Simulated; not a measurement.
# Competing steps

Reactants: C₂H₇AlO ([CH3][Al]([CH3])[OH]) + SiH₄ (brackets give SMILES or just the links). Saddle points were found for several chosen steps; others may exist. Gas-phase electronic energies, without zero-point energy, by CCSD(T) at an estimated basis limit (MP2 extrapolated from triple and quadruple zeta, plus CCSD(T) − MP2 in triple zeta); the program, def2-TZVPP and QZVPP, frozen cores, on PBE0-D4/def2-TZVP structures. Extrapolation: Hartree–Fock as exp(−7.88 √X), correlation as X^−2.97. No counterpoise correction.

Task: Rank the steps by the energy of their saddle points, lowest first, and give each saddle's height above the lowest. (An estimate is asked for; the value comes from the calculation.)
A. four-centre ligand exchange, to CH₇AlOSi ([CH3][Al]([OH])[SiH3]) + CH₄ (breaks or loosens Al–C, H–Si; forms Al–Si, C–H)
B. four-centre ligand exchange, to C₂H₉AlSi ([CH3][Al]([CH3])[SiH3]) + H₂O, still joined by a dative Al–O bond (breaks or loosens Al–O, H–Si; forms Al–Si, H–O)

Result: Computed: B (0.0 kJ/mol), A (15.9 kJ/mol). Heights count from the lowest.

The lowest of these saddles lies at 141.3 kJ/mol relative to the separated reactants.

Task: Does the lowest of these saddles lead to the lowest end structure (the products still in contact)? (Judge from chemistry; the calculation decides.)

Result: The calculation gives: No: the step over a higher saddle ends lower. Relative to the separated reactants, the ends lie at 59.3 (C₂H₉AlSi ([CH3][Al]([CH3])[SiH3]) + H₂O); -20.1 (CH₇AlOSi ([CH3][Al]([OH])[SiH3]) + CH₄) kJ/mol.

No T1 diagnostic of these runs exceeds 0.012.

For scale, one of the runs: CCSD(T)/def2-TZVPP, 331 basis functions, launched by `dft run in.yaml --threads 8 --pin off --events-out ev --progress --plain --max-ram 19148MiB`. Hardware: 8 CPU threads of an Arm Neoverse V2, shared host. Wall time 3.9 min; peak host memory 14 GiB.
